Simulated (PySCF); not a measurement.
Isomers of C7H6O2, one GFN2-xTB conformer each. Single-point energies are computed at PBE0/pcSseg-1 (PySCF, gas phase, no added dispersion term), electronic only.

| SMILES | GFN2-xTB relative energy (kcal/mol) |
| --- | --- |
| C#Cc1c(OCC)c1=O | 91.1 |
| C#C[C@]1(C)C=C1OC=O | 99.5 |
| C=C1C=CC=C1C(=O)O | 30.7 |
| O=Cc1ccccc1O | 10.6 |
| C=C=C=C(C=C)C(=O)O | 73.9 |
| CC#CC1=COC=CO1 | 64.1 |
| CC#C[C@@H]1C=COC1=O | 41.6 |
| O=C(O)c1ccccc1 | 0.0 |
| CC1=CC(=O)C(=O)C=C1 | 41.1 |

Conformers: `[CH:1]#[C:2][c:3]1[c:4]([O:5][CH2:6][CH3:7])[c:8]1=[O:9]` with C3–C4–O5–C6 3°, C4–O5–C6–C7 75°; `[CH:1]#[C:2][C@:3]1([CH3:4])[CH:5]=[C:6]1[O:7][CH:8]=[O:9]` with C5–C6–O7–C8 0°, C6–O7–C8–O9 1°; `[CH2:1]=[C:2]1[CH:3]=[CH:4][CH:5]=[C:6]1[C:7](=[O:8])[OH:9]` with C5–C6–C7–O8 0°, C6–C7–O9–H 180°; `[O:1]=[CH:2][c:3]1[cH:4][cH:5][cH:6][cH:7][c:8]1[OH:9]` with O1–C2–C3–C4 180°, C7–C8–O9–H 180°; `[CH2:1]=[C:2]=[C:3]=[C:4]([CH:5]=[CH2:6])[C:7](=[O:8])[OH:9]` with C3–C4–C5–C6 179°, C3–C4–C7–O8 -178°, C4–C7–O9–H 180°; `[O:1]=[C:2]([OH:3])[c:4]1[cH:5][cH:6][cH:7][cH:8][cH:9]1` with O1–C2–O3–H 0°, O1–C2–C4–C5 0°.

Q: What does PBE0/pcSseg-1 give for the same structures?

A: 
```json
{"SMILES": "O=C(O)c1ccccc1", "PBE0/pcSseg-1 E (Eh)": "-420.30573", "PBE0/pcSseg-1 (kcal/mol)": "0.0", "GFN2-xTB (kcal/mol)": "0.0", "point group": "Cs"}
{"SMILES": "O=Cc1ccccc1O", "PBE0/pcSseg-1 E (Eh)": "-420.28546", "PBE0/pcSseg-1 (kcal/mol)": "12.7", "GFN2-xTB (kcal/mol)": "10.6", "point group": "Cs"}
{"SMILES": "C=C1C=CC=C1C(=O)O", "PBE0/pcSseg-1 E (Eh)": "-420.24983", "PBE0/pcSseg-1 (kcal/mol)": "35.1", "GFN2-xTB (kcal/mol)": "30.7", "point group": "Cs"}
{"SMILES": "CC1=CC(=O)C(=O)C=C1", "PBE0/pcSseg-1 E (Eh)": "-420.23565", "PBE0/pcSseg-1 (kcal/mol)": "44.0", "GFN2-xTB (kcal/mol)": "41.1", "point group": "Cs"}
{"SMILES": "CC#C[C@@H]1C=COC1=O", "PBE0/pcSseg-1 E (Eh)": "-420.19443", "PBE0/pcSseg-1 (kcal/mol)": "69.8", "GFN2-xTB (kcal/mol)": "41.6", "point group": "C1"}
{"SMILES": "C=C=C=C(C=C)C(=O)O", "PBE0/pcSseg-1 E (Eh)": "-420.17702", "PBE0/pcSseg-1 (kcal/mol)": "80.8", "GFN2-xTB (kcal/mol)": "73.9", "point group": "–"}
{"SMILES": "CC#CC1=COC=CO1", "PBE0/pcSseg-1 E (Eh)": "-420.13836", "PBE0/pcSseg-1 (kcal/mol)": "105.0", "GFN2-xTB (kcal/mol)": "64.1", "point group": "–"}
{"SMILES": "C#Cc1c(OCC)c1=O", "PBE0/pcSseg-1 E (Eh)": "-420.11570", "PBE0/pcSseg-1 (kcal/mol)": "119.2", "GFN2-xTB (kcal/mol)": "91.1", "point group": "C1"}
{"SMILES": "C#C[C@]1(C)C=C1OC=O", "PBE0/pcSseg-1 E (Eh)": "-420.10497", "PBE0/pcSseg-1 (kcal/mol)": "126.0", "GFN2-xTB (kcal/mol)": "99.5", "point group": "C1"}
```

Both levels put the same isomer lowest; measured from each level's own lowest isomer, the values differ by up to 40.9 kcal/mol (CC#CC1=COC=CO1: 64.1 against 105.0). As drawn, the lowest has an aromatic ring and an O–H bond, which the highest lacks; the highest has a three-membered ring, a C≡C bond and a C=C bond outside aromatic rings, which the lowest lacks.

Q: Which frontier levels, dipoles and rotational constants go with these structures?

A: 
| SMILES | HOMO (eV, PBE0/pcSseg-1) | LUMO (eV) | dipole (D) | A, B, C (MHz) |
| --- | --- | --- | --- | --- |
| O=C(O)c1ccccc1 | -7.71 | -1.48 | 2.04 | 3925, 1238, 941.3 |
| O=Cc1ccccc1O | -6.97 | -2.05 | 3.03 | 3260, 1504, 1029 |
| C=C1C=CC=C1C(=O)O | -6.86 | -2.58 | 2.73 | 2948, 1515, 1001 |
| CC1=CC(=O)C(=O)C=C1 | -7.29 | -3.65 | 6.24 | 3121, 1396, 970.2 |
| CC#C[C@@H]1C=COC1=O | -7.38 | -0.68 | 3.92 | 3199, 1059, 876.8 |
| C=C=C=C(C=C)C(=O)O | -6.77 | -2.68 | 2.30 | 2603, 1121, 783.8 |
| CC#CC1=COC=CO1 | -5.50 | -0.72 | 0.93 | 5433, 845.9, 735.3 |
| C#Cc1c(OCC)c1=O | -7.15 | -1.53 | 6.15 | 1887, 1387, 856.9 |
| C#C[C@]1(C)C=C1OC=O | -7.48 | -0.94 | 1.16 | 3383, 963.5, 882.5 |

Timing: 9 timed runs behind this (PBE0/pcSseg-1 NMR shielding; inputs of 15 atoms) needed 20 to 68 s of wall time each (median 32 s), on one thread of various Arm Neoverse and Intel Xeon processors (where recorded). Some hosts were shared with other jobs, which can slow a run.
